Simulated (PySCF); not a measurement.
Species: C₃H₃FGeO₂.
Z-matrix (Å and degrees, PBE0-D3(BJ)/def2-SVP geometry), rows numbered from 1:
```
O 
C   1  1.2042
C   2  1.4756  1  123.79
C   3  1.3568  2  131.31  1    -0.53
F   4  1.3105  3  130.84  2    -0.53
Ge  4  1.9435  3   87.94  2   179.44
O   3  1.3746  2  119.24  1   179.10
H   2  1.1185  1  122.79  3   179.64
H   6  1.5318  4  120.12  3  -104.47
H   6  1.5317  4  120.03  3   104.64
```

Computed, not measured: PBE0-D3(BJ)/def2-SVP geometry optimisation, gas phase (PySCF 2.14.0).

Take the most abundant isotopes and a rigid rotor. The values belong to one conformer with, in the numbering `[O:1]=[CH:2][C:3]1=[C:4]([F:5])[GeH2:6][O:7]1`, O1–C2–C3–C4 -1°.

Question: Give the principal moments of inertia and the rotational constants in GHz.

Answer: Ia = 132.57, Ib = 423.07, Ic = 548.99 u·Å²; 505379 MHz·u·Å²/I gives 3812, 1195 and 920.6 MHz, that is A = 3.8122, B = 1.1946, C = 0.9206 GHz.

Question: Classify the top.

Answer: An asymmetric top: κ = (2 × 1195 − 3812 − 920.6)/(3812 − 920.6) = -0.81.

Question: What does the inertial defect say?

Answer: Not planar: Δ = Ic − Ia − Ib = -6.65 u·Å². For a rigid frame Δ = −2 Σ m c², so Σ m c² = 3.32 u·Å² lies off the ab plane: 3.32 from hydrogen and 0.01 from heavier atoms. The atom farthest from that plane is 1.29 Å away.

Question: Give the other two planar moments, Paa and Pbb, and the rms extents of the mass along the axes.

Answer: Paa = Σ m a² = (Ib + Ic − Ia)/2 = 419.74 and Pbb = Σ m b² = (Ia + Ic − Ib)/2 = 129.24 u·Å². With the mass M = 163.93 u, the rms extents √(P/M) along a, b and c are 1.60, 0.89, 0.14 Å.

Question: Where do the levels up to J = 3 lie, in MHz?

Answer: Above 0(0,0):
J = 1: 1(0,1) 2115, 1(1,1) 4733, 1(1,0) 5007
J = 2: 2(0,2) 6325, 2(1,2) 8689, 2(1,1) 9511, 2(2,1) 17364, 2(2,0) 17384
J = 3: 3(0,3) 12589, 3(1,3) 14611, 3(1,2) 16254, 3(2,2) 23709, 3(2,1) 23810, 3(3,1) 37495, 3(3,0) 37496
Those of J = 1 are B + C, A + C and A + B.

Question: Predict some low-J microwave lines.

Answer: The dipole components are |μa| = 4.17 D, |μb| = 0.14 D, |μc| = 0.00 D; the mirror of this Cs structure is the ab plane, so μc vanishes by symmetry and there are no c-type lines. Intensities carry the squares of the components, which stand as 1.00 : 0.00 (a : b). Some of the stronger lines:

```tsv
type	branch	J(Ka,Kc)	MHz	lower level (cm⁻¹)
a	R	1(0,1) ← 0(0,0)	2115	0.000
a	Q	4(1,3) ← 4(1,4)	2733	0.750
a	R	2(0,2) ← 1(0,1)	4210	0.071
a	R	3(1,3) ← 2(1,2)	5922	0.290
a	R	3(2,2) ← 2(2,1)	6345	0.579
a	R	3(2,1) ← 2(2,0)	6426	0.580
a	R	3(1,2) ← 2(1,1)	6743	0.317
a	R	4(1,4) ← 3(1,3)	7874	0.487
a	R	4(2,3) ← 3(2,2)	8445	0.791
a	R	4(3,2) ← 3(3,1)	8499	1.251
a	R	4(3,1) ← 3(3,0)	8504	1.251
a	R	4(2,2) ← 3(2,1)	8642	0.794
a	R	5(1,5) ← 4(1,4)	9811	0.750
a	R	5(0,5) ← 4(0,4)	10198	0.696
a	R	5(2,4) ← 4(2,3)	10530	1.073
a	R	5(4,2) ← 4(4,1)	10621	2.176
a	R	5(4,1) ← 4(4,0)	10621	2.176
a	R	5(3,3) ← 4(3,2)	10636	1.534
a	R	5(2,3) ← 4(2,2)	10908	1.083
```

Question: Estimate the classical rotational partition function at 50 K, 100 K and 200 K.

Answer: Point group Cs, symmetry number σ = 1; q = (√π/σ)·√((kT/h)³/(ABC)), k/h = 20836.6 MHz/K: 29100 at 50 K, 82300 at 100 K, 233000 at 200 K.

PBE0-D3(BJ)/def2-SVP frequencies: not computed here. Constants of a rigid frame at the computed geometry: no zero-point averaging, no centrifugal distortion.

On Arm Neoverse V2, one thread, shared host with 96 logical CPUs at a one-minute load of 71, this took 77 s wall and 0.55 GiB of memory at its peak. This is the geometry optimisation.
